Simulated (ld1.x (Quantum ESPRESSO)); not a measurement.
## PBE ultrasoft dataset for promethium, fully relativistic all-electron reference.

ld1.x (Quantum ESPRESSO) 7.5 input, shortened:

```
&input
   title='Pm', zed=61., rel=2, dft='PBE', iswitch=3,
   config='[Xe] 4f5 5d0 6s0 6p0', rel_dist='average'
 /
 &inputp
   pseudotype=3, tm=.true., lloc=-1, rcloc=2.70,
   nlcc=.false.,
   which_augfun='PSQ', rmatch_augfun_nc=.true.
 /
8
5S  1  0   2.00   0.00  1.80  2.00  0.0
6S  2  0   0.00   0.00  1.80  2.00  0.0
5P  2  1   6.00   0.00  2.15  2.80  0.0
6P  3  1   0.00   0.00  2.15  2.80  0.0
5D  3  2   0.00   0.00  2.05  2.35  0.0
5D  3  2   0.00  -0.20  2.05  2.35  0.0
4F  4  3   5.00   0.00  0.80  0.90  0.0
4F  4  3   0.00  -0.50  0.80  0.90  0.0
 &test
   configts(1)='4f5 5s2 5p6 5d0 6s0 6p0'
 /
```

Open shells are filled in proportion to 2j + 1 (rel_dist='average').

All-electron outer shells of the reference configuration (PBE, scalar-relativistic, ld1.x):

```
shell  level (eV)  outermost node (bohr)  outermost maximum (bohr)
   4p     -249.72                   0.31                      0.58
   4d     -135.80                   0.29                      0.60
   5s      -55.05                   0.70                      1.29
   5p      -35.77                   0.75                      1.46
   4f      -15.19                      –                      0.64
   5d      -13.60                   0.86                      2.07
   6s      -13.59                   1.71                      3.28
   6p       -9.72                   2.02                      3.96
```

**Question.** Does the generator finish with these settings?

**Answer.** Yes, a potential is produced and its reference levels are reproduced.

**Question.** Is the overlap operator S = 1 + Σ q|β⟩⟨β| positive definite (Bessel basis up to 400 Ry)?

**Answer.** No: its lowest eigenvalue is -577.362, in the s channel, so the generalised eigenproblem breaks down once the basis is large enough.

Its largest configuration-test error is -572 meV (4f4 5s2 5p6 5d0 6s0 6p0). Test run stopped at test 5 of 7 (negative rho).

The ghost test of this file was not conclusive. Its overlap operator is not positive definite in a basis up to 400 Ry (lowest eigenvalue s -577.36, p1/2 -3.85, p3/2 -6.14), so the file is unfit for use: the generalised eigenproblem breaks down once the basis is large enough, and its test numbers describe a broken file.

Cost: the run behind this took 6.4 s (wall time) on one thread (processor not recorded).
